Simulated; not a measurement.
**Pulling the pair apart**

The pair of Li⁺ (SMILES [Li+], atom 1) and C4H6 (SMILES C=CC=C, atoms 2–11), both closed shells, in one local arrangement (a lower one may exist), relaxed at PBE0-D4/def2-TZVP:

Li1  (-1.216, 1.047, -0.854)
C2  (0.928, -0.367, -1.546)
C3  (0.713, 0.094, -0.307)
C4  (-0.340, -0.416, 0.569)
C5  (-0.784, 0.243, 1.647)
H6  (0.371, -1.212, -1.944)
H7  (1.703, 0.050, -2.177)
H8  (1.323, 0.911, 0.077)
H9  (-0.793, -1.368, 0.295)
H10  (-0.323, 1.171, 1.978)
H11  (-1.583, -0.153, 2.262)
(Å)

C4H6 is shifted rigidly along the line between the mean atom positions of the two fragments (negative: closer). Counterpoise interaction energies in kcal/mol. Basis: def2-TZVPPD; cores frozen in the correlated methods. The outer core shell of Li, Na, Mg and K is correlated. B3LYP uses VWN-RPA correlation.

| shift (Å) | PBE-D4 | MP2 | B3LYP-D4 |
| --- | --- | --- | --- |
| -0.22 | -27.32 | -24.42 | -26.88 |
| -0.11 | -29.47 | -26.90 | -29.15 |
| 0.00 | -30.14 | -27.88 | -29.90 |
| 0.11 | -29.82 | -27.82 | -29.65 |
| 0.27 | -28.42 | -26.66 | -28.38 |
| 0.56 | -25.64 | -22.94 | -26.62 |
| 1.11 | -18.18 | -15.35 | -19.66 |
| 2.22 | -7.44 | -6.61 | -7.87 |

(1) What does CCSD(T) give at these shifts? (To be estimated.)

T1 diagnostic: at most 0.011. The restricted Hartree–Fock reference is unstable towards an unrestricted one here.

Results:

(1) The calculation gives: -24.22, -26.66, -27.59, -27.50, -26.31, -22.56, -15.01, -6.43 kcal/mol. For zero shift, CCSD(T) at an estimated basis limit (MP2 extrapolated from triple and quadruple zeta, plus CCSD(T) − MP2 in triple zeta) gives -28.45 kcal/mol. These are counterpoise interaction energies, counted from the two frozen fragments.

For scale, one of the runs: CCSD(T)/def2-TZVPPD, 272 basis functions, launched by `dft run in.yaml --threads 4 --pin off --events-out ev --progress --plain --max-ram 9574MiB`. Time: 34 s of wall clock on 4 CPU threads of an Intel Xeon 6975P-C; the host was shared. Peak host memory: 8.1 GiB.
